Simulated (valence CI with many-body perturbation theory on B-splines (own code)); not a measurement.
Which ion has this spectrum?

A relativistic CI+MBPT calculation for an atom or ion with 6 electrons gives these levels (eV):

```tsv
J	Parity	E	g
0	even	0	
1	even	15253	1.42
2	even	15258	1.05
2	odd	15687	1.39
1	odd	15871	1.08
2	even	30698	1.24
0	even	30831	
2	odd	30947	1.49
3	odd	30974	1.21
0	odd	31163	
2	odd	31191	0.97
1	odd	31197	1.18
1	odd	31199	1.26
2	even	31665	1.24
```

The energies are calculated, and their last digits are not significant.

Q: Which is it?
A. Og112+
B. Mc109+
C. Lv110+
D. Ts111+

A: A. Og112+, ground level (2s^2 2p1/2^2) J=0.

Run time: the calculation behind this took 2.2 min (wall time) on one thread of Arm Neoverse V2. The host was shared, so the time is rough.
